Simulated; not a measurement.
Reactions of ClF₂ISn (`[F][Sn]([F])([Cl])[I]`).

Isolated molecules relaxed with PBE0-D4/def2-TZVP; ΔE leaves out vibrations. CCSD(T)/CBS adds triple-zeta CCSD(T) − MP2 to the extrapolated MP2 energy (def2 sets, frozen cores). DFT in def2-TZVPP. def2 core potentials past Kr. For Br, I, Sn, Y outer-core shells are correlated without core-valence functions, which leaves a few kJ/mol of doubt a bond. Scalar relativity is left out up to krypton. Each species was taken in one conformer, which may not be the lowest.

```json
{"reaction": "`[F][Sn]([F])([Cl])[I]` + `[F][Y]([F])[F]` → `[F][Sn]([F])([F])[I]` + `[F][Y]([F])[Cl]`", "CCSD(T)/CBS(def2) (kcal/mol)": "8.2"}
{"reaction": "`[F][Sn]([F])([Cl])[I]` + `C[SiH](Cl)CF` → `[F][Sn]([F])([Cl])[Cl]` + `C[SiH](I)CF`", "CCSD(T)/CBS(def2) (kcal/mol)": "9.4"}
{"reaction": "`[F][Sn]([F])([Cl])[I]` + `[CH3][Sn]([F])([F])[Br]` → `[F][Sn]([F])([Cl])[Br]` + `[CH3][Sn]([F])([F])[I]`", "CCSD(T)/CBS(def2) (kcal/mol)": "?"}
{"reaction": "`[F][Sn]([F])([Cl])[I]` + `C=C(F)[SiH3]` → `[F][Sn]([F])([SiH3])[Cl]` + `C=C(F)I`", "CCSD(T)/CBS(def2) (kcal/mol)": "25.0"}
{"reaction": "`[F][Sn]([F])([Cl])[I]` + `CCI` → `[CH3][Sn]([F])([F])[Cl]` + `ICI`", "CCSD(T)/CBS(def2) (kcal/mol)": "26.8"}
{"reaction": "`[F][Sn]([F])([Cl])[I]` + `C=C(C)[SiH3]` → `[F][SnH]([F])[I]` + `C=C([SiH3])CCl`", "CCSD(T)/CBS(def2) (kcal/mol)": "?"}
{"reaction": "`[F][Sn]([F])([Cl])[I]` + `C[O][SnH]([CH3])[OH]` → `[CH3][Sn]([F])([F])[I]` + `C[O][SnH]([OH])[Cl]`", "CCSD(T)/CBS(def2) (kcal/mol)": "-9.1"}
```

Fill in the missing values. (An estimate is asked.)

The calculation gave: `[F][Sn]([F])([Cl])[I]` + `[CH3][Sn]([F])([F])[Br]` → `[F][Sn]([F])([Cl])[Br]` + `[CH3][Sn]([F])([F])[I]`: +1.2 kcal/mol; `[F][Sn]([F])([Cl])[I]` + `C=C(C)[SiH3]` → `[F][SnH]([F])[I]` + `C=C([SiH3])CCl`: +33.8 kcal/mol.

Largest T1 diagnostic: 0.015, for `[F][Y]([F])[F]`.

Wall times of runs on species here (4 to 13 atoms): PBE0-D4/def2-TZVPP single point (21 runs), 1.2 to 47 s each on 2 to 4 threads, plus one NVIDIA H100 GPU for one of the runs; PBE0-D4/def2-TZVP vibrational analysis (15 runs), 23 s to 3 min each on 2 to 4 threads, plus one NVIDIA H100 GPU for one of the runs. They ran on various AMD EPYC, Arm Neoverse and Intel Xeon processors (where recorded). Some hosts and some GPUs were shared with other jobs. The program was a development build.
